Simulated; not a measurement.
Results of a calculation; reference values are marked as such.
Es XIII, 87 electrons, occupied as [Hg] 5f4 6p3 (not the ground configuration).

Level of theory: scalar-relativistic Kohn-Sham, BLYP, spin-polarised, spherical densities, finite nucleus; open shells are filled with parallel spins first (spin-orbit coupling, left out, can overturn this in heavy ions); Fermi nuclear charge, rms radius 5.85 fm (estimated from 0.836 A^(1/3) + 0.57 fm) (a radial shooting solver on a logarithmic mesh with Libxc functionals).

Energy parts (hartree):
| part | energy |
|---|---|
| total | -33755.9621 |
| kinetic | 41031.7702 |
| electron-nucleus | -85971.2356 |
| Hartree | 11716.3131 |
| exchange-correlation | -532.8098 |

Orbitals (lengths in bohr, moments of r in powers of bohr; r(90%) holds 90 % of the orbital's charge):
[
 {"orbital": "1s up", "occ.": "1", "eigenvalue (hartree)": "-5116.226", "<r^4>": "1.312e-07", "<1/r>": "140.8", "r(90%)": "0.0228"},
 {"orbital": "1s down", "occ.": "1", "eigenvalue (hartree)": "-5116.216", "<r^4>": "1.312e-07", "<1/r>": "140.8", "r(90%)": "0.0228"},
 {"orbital": "2s up", "occ.": "1", "eigenvalue (hartree)": "-991.2457", "<r^4>": "0.00001729", "<1/r>": "33.25", "r(90%)": "0.0802"},
 {"orbital": "2s down", "occ.": "1", "eigenvalue (hartree)": "-991.2399", "<r^4>": "0.00001728", "<1/r>": "33.25", "r(90%)": "0.0802"},
 {"orbital": "2p up", "occ.": "3", "eigenvalue (hartree)": "-802.1756", "<r^4>": "0.00001707", "<1/r>": "26.56", "r(90%)": "0.0799"},
 {"orbital": "2p down", "occ.": "3", "eigenvalue (hartree)": "-802.1674", "<r^4>": "0.00001707", "<1/r>": "26.56", "r(90%)": "0.0799"},
 {"orbital": "3s up", "occ.": "1", "eigenvalue (hartree)": "-262.1592", "<r^4>": "0.0006076", "<1/r>": "12.16", "r(90%)": "0.195"},
 {"orbital": "3s down", "occ.": "1", "eigenvalue (hartree)": "-262.1237", "<r^4>": "0.0006075", "<1/r>": "12.17", "r(90%)": "0.194"},
 {"orbital": "3p up", "occ.": "3", "eigenvalue (hartree)": "-210.5450", "<r^4>": "0.0007699", "<1/r>": "10.31", "r(90%)": "0.207"},
 {"orbital": "3p down", "occ.": "3", "eigenvalue (hartree)": "-210.5072", "<r^4>": "0.0007698", "<1/r>": "10.31", "r(90%)": "0.207"},
 {"orbital": "3d up", "occ.": "5", "eigenvalue (hartree)": "-170.6639", "<r^4>": "0.0006012", "<1/r>": "9.474", "r(90%)": "0.195"},
 {"orbital": "3d down", "occ.": "5", "eigenvalue (hartree)": "-170.6329", "<r^4>": "0.0006011", "<1/r>": "9.475", "r(90%)": "0.195"},
 {"orbital": "4s up", "occ.": "1", "eigenvalue (hartree)": "-75.50828", "<r^4>": "0.01180", "<1/r>": "5.336", "r(90%)": "0.406"},
 {"orbital": "4s down", "occ.": "1", "eigenvalue (hartree)": "-75.48062", "<r^4>": "0.01180", "<1/r>": "5.335", "r(90%)": "0.406"},
 {"orbital": "4p up", "occ.": "3", "eigenvalue (hartree)": "-58.68174", "<r^4>": "0.01705", "<1/r>": "4.597", "r(90%)": "0.446"},
 {"orbital": "4p down", "occ.": "3", "eigenvalue (hartree)": "-58.65676", "<r^4>": "0.01703", "<1/r>": "4.597", "r(90%)": "0.446"},
 {"orbital": "4d up", "occ.": "5", "eigenvalue (hartree)": "-43.49146", "<r^4>": "0.02094", "<1/r>": "4.148", "r(90%)": "0.471"},
 {"orbital": "4d down", "occ.": "5", "eigenvalue (hartree)": "-43.46368", "<r^4>": "0.02090", "<1/r>": "4.149", "r(90%)": "0.471"},
 {"orbital": "4f up", "occ.": "7", "eigenvalue (hartree)": "-28.05336", "<r^4>": "0.02138", "<1/r>": "3.812", "r(90%)": "0.475"},
 {"orbital": "4f down", "occ.": "7", "eigenvalue (hartree)": "-28.01497", "<r^4>": "0.02130", "<1/r>": "3.813", "r(90%)": "0.474"},
 {"orbital": "5s up", "occ.": "1", "eigenvalue (hartree)": "-23.42215", "<r^4>": "0.1884", "<1/r>": "2.478", "r(90%)": "0.808"},
 {"orbital": "5s down", "occ.": "1", "eigenvalue (hartree)": "-23.31020", "<r^4>": "0.1870", "<1/r>": "2.484", "r(90%)": "0.806"},
 {"orbital": "5p up", "occ.": "3", "eigenvalue (hartree)": "-17.97164", "<r^4>": "0.3081", "<1/r>": "2.124", "r(90%)": "0.915"},
 {"orbital": "5p down", "occ.": "3", "eigenvalue (hartree)": "-17.83791", "<r^4>": "0.3050", "<1/r>": "2.130", "r(90%)": "0.913"},
 {"orbital": "5d up", "occ.": "5", "eigenvalue (hartree)": "-12.67488", "<r^4>": "0.5344", "<1/r>": "1.816", "r(90%)": "1.05"},
 {"orbital": "5d down", "occ.": "5", "eigenvalue (hartree)": "-12.52024", "<r^4>": "0.5265", "<1/r>": "1.823", "r(90%)": "1.05"},
 {"orbital": "6s up", "occ.": "1", "eigenvalue (hartree)": "-9.13587", "<r^4>": "2.711", "<1/r>": "1.194", "r(90%)": "1.57"},
 {"orbital": "6s down", "occ.": "1", "eigenvalue (hartree)": "-8.92925", "<r^4>": "2.751", "<1/r>": "1.194", "r(90%)": "1.58"},
 {"orbital": "5f up", "occ.": "4", "eigenvalue (hartree)": "-7.60567", "<r^4>": "1.305", "<1/r>": "1.436", "r(90%)": "1.33"},
 {"orbital": "5f down", "occ.": "0", "eigenvalue (hartree)": "-7.42476", "<r^4>": "1.298", "<1/r>": "1.444", "r(90%)": "1.32"},
 {"orbital": "6p up", "occ.": "3", "eigenvalue (hartree)": "-7.41586", "<r^4>": "4.640", "<1/r>": "1.025", "r(90%)": "1.80"},
 {"orbital": "6p down", "occ.": "0", "eigenvalue (hartree)": "-7.22268", "<r^4>": "4.840", "<1/r>": "1.015", "r(90%)": "1.82"}
]

The highest occupied level is 6p up at -201.80 eV. The configuration is held as typed, so some empty levels lie below it. The density falls to 0.001 e/bohr^3 at r = 2.49 bohr. Spin moment in Bohr magnetons: 7. The electron density at the nucleus is 1.256e+07 e/bohr^3 (large components only). The spin density at the nucleus is -90.89 e/bohr^3 (1s -13.77, 2s 0.85, 3s -22.18, 4s 27.79, 5s -83.02, 6s -0.56).

Run time: the run behind this needed 0.25 s on one thread (processor not recorded).
